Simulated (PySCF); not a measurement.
C₄H₅, charge +1, singlet, geometry from GFN2-xTB (a state made from the parent by changing its charge); DF-R2SCAN/6-31G** (PySCF).

PySCF was given this input:
```python
from pyscf import gto, scf, dft

mol = gto.M(
    atom='''
C    -1.494238   -1.060110   -0.615231
C    -0.412442   -0.480098   -0.355467
C     0.194795    0.543183    0.481223
C     1.472258    0.893946    0.457085
H    -2.406917   -1.560709   -0.845536
H     0.322502   -0.954709   -1.039145
H    -0.520280    1.007255    1.148688
H     2.216466    0.458326   -0.190678
H     1.825998    1.668317    1.121014
''',
    basis='6-31g**',
    charge=1,
    spin=0,
    verbose=4,
)

mf = dft.RKS(mol)
mf.xc = 'r2scan'
mf = mf.density_fit(auxbasis='def2-universal-jkfit')
mf.kernel()
```

Output, abridged:

```
PySCF version 2.14.0

[INPUT] verbose = 4
[INPUT] num. atoms = 9
[INPUT] num. electrons = 28
[INPUT] charge = 1
[INPUT] spin (= nelec alpha-beta = 2S) = 0
[INPUT] symmetry False subgroup None
[INPUT] Mole.unit = angstrom
[INPUT] Symbol           X                Y                Z      unit          X                Y                Z       unit  Magmom
[INPUT]  1 C     -1.494238000000  -1.060110000000  -0.615231000000 AA   -2.823700584918  -2.003317561913  -1.162618093342 Bohr   0.0
[INPUT]  2 C     -0.412442000000  -0.480098000000  -0.355467000000 AA   -0.779402422268  -0.907253732951  -0.671735276321 Bohr   0.0
[INPUT]  3 C      0.194795000000   0.543183000000   0.481223000000 AA    0.368109200435   1.026467105520   0.909379674842 Bohr   0.0
[INPUT]  4 C      1.472258000000   0.893946000000   0.457085000000 AA    2.782164404700   1.689313110150   0.863765465647 Bohr   0.0
[INPUT]  5 H     -2.406917000000  -1.560709000000  -0.845536000000 AA   -4.548413934560  -2.949312570144  -1.597831468460 Bohr   0.0
[INPUT]  6 H      0.322502000000  -0.954709000000  -1.039145000000 AA    0.609440454624  -1.804138538657  -1.963699453711 Bohr   0.0
[INPUT]  7 H     -0.520280000000   1.007255000000   1.148688000000 AA   -0.983186708089   1.903436087599   2.170705722574 Bohr   0.0
[INPUT]  8 H      2.216466000000   0.458326000000  -0.190678000000 AA    4.188513704410   0.866110615767  -0.360329197980 Bohr   0.0
[INPUT]  9 H      1.825998000000   1.668317000000   1.121014000000 AA    3.450636124004   3.152662218956   2.118409441803 Bohr   0.0

nuclear repulsion = 97.2422142234563
number of shells = 39
number of NR pGTOs = 143
number of NR cGTOs = 81
basis = 6-31g**
ecp = {}

******** <class 'pyscf.df.df_jk.DFRKS'> ********
method = DFRKS
initial guess = minao
damping factor = 0
level_shift factor = 0
DIIS = <class 'pyscf.scf.diis.CDIIS'>
diis_start_cycle = 1
diis_space = 8
diis_damp = 0
SCF conv_tol = 1e-09
SCF conv_tol_grad = None
SCF max_cycles = 50
direct_scf = False
XC library pyscf.dft.libxc version 7.1.2
    S. Lehtola, C. Steigemann, M. J. T. Oliveira, and M. A. L. Marques,  SoftwareX 7, 1–5 (2018)
XC functionals = r2scan
    J. W. Furness, A. D. Kaplan, J. Ning, J. P. Perdew, and J. Sun,  J. Phys. Chem. Lett. 11, 8208–8215 (2020)
    J. W. Furness, A. D. Kaplan, J. Ning, J. P. Perdew, and J. Sun,  J. Phys. Chem. Lett. 11, 9248–9248 (2020)
    J. W. Furness, A. D. Kaplan, J. Ning, J. P. Perdew, and J. Sun,  J. Phys. Chem. Lett. 11, 8208–8215 (2020)
    J. W. Furness, A. D. Kaplan, J. Ning, J. P. Perdew, and J. Sun,  J. Phys. Chem. Lett. 11, 9248–9248 (2020)
radial grids:
    Treutler-Ahlrichs [JCP 102, 346 (1995); DOI:10.1063/1.469408] (M4) radial grids

becke partition: Becke, JCP 88, 2547 (1988); DOI:10.1063/1.454033
pruning grids: <function nwchem_prune>
grids dens level: 3
symmetrized grids: False
atomic radii adjust function: <function treutler_atomic_radii_adjust>
small_rho_cutoff = 0
Set gradient conv threshold to 3.16228e-05
Initial guess from minao.
tot grids = 105512
init E= -155.511558333978
  HOMO = -0.305089400233225  LUMO = -0.181549484153158  gap/eV = 3.36169
cycle= 1 E= -154.844192420961  delta_E= 0.667  |g|= 0.402  |ddm|= 2.81
  HOMO = -0.446084334126721  LUMO = -0.412961613382271  gap/eV = 0.90132
cycle= 2 E= -153.543797217395  delta_E=  1.3  |g|= 1.68  |ddm|= 2.16
  HOMO = -0.45678592223262  LUMO = -0.374648490680022  gap/eV = 2.23507
cycle= 3 E= -154.887812060295  delta_E= -1.34  |g|= 0.214  |ddm|= 2.05
  HOMO = -0.45970076717363  LUMO = -0.388162378496341  gap/eV = 1.94666
cycle= 4 E= -154.895163158773  delta_E= -0.00735  |g|= 0.132  |ddm|= 0.275
  HOMO = -0.460844154214405  LUMO = -0.39879500424443  gap/eV = 1.68844
cycle= 5 E= -154.898619617621  delta_E= -0.00346  |g|= 0.073  |ddm|= 0.174
  HOMO = -0.459156819167384  LUMO = -0.392899368361222  gap/eV = 1.80296
cycle= 6 E= -154.900220646437  delta_E= -0.0016  |g|= 0.0102  |ddm|= 0.0735
  HOMO = -0.458530141476752  LUMO = -0.392310968141843  gap/eV = 1.80192
cycle= 7 E= -154.900245892907  delta_E= -2.52e-05  |g|= 0.0029  |ddm|= 0.0104
  HOMO = -0.458910970704546  LUMO = -0.392423781599355  gap/eV = 1.80921
cycle= 8 E= -154.900248318884  delta_E= -2.43e-06  |g|= 0.000636  |ddm|= 0.00332
  HOMO = -0.458882666459442  LUMO = -0.392389098429204  gap/eV = 1.80938
cycle= 9 E= -154.900248440579  delta_E= -1.22e-07  |g|= 9.23e-05  |ddm|= 0.000652
  HOMO = -0.458870529056383  LUMO = -0.392389562157267  gap/eV = 1.80904
cycle= 10 E= -154.90024844347  delta_E= -2.89e-09  |g|= 1.46e-05  |ddm|= 0.000144
  HOMO = -0.458871712826902  LUMO = -0.392392502915356  gap/eV = 1.80899
cycle= 11 E= -154.900248443534  delta_E= -6.42e-11  |g|= 3.96e-06  |ddm|= 2.43e-05
  HOMO = -0.458871596497269  LUMO = -0.392390880151778  gap/eV = 1.80903
Extra cycle  E= -154.900248443523  delta_E= 1.17e-11  |g|= 7.25e-06  |ddm|= 1.41e-05
converged SCF energy = -154.900248443523
```
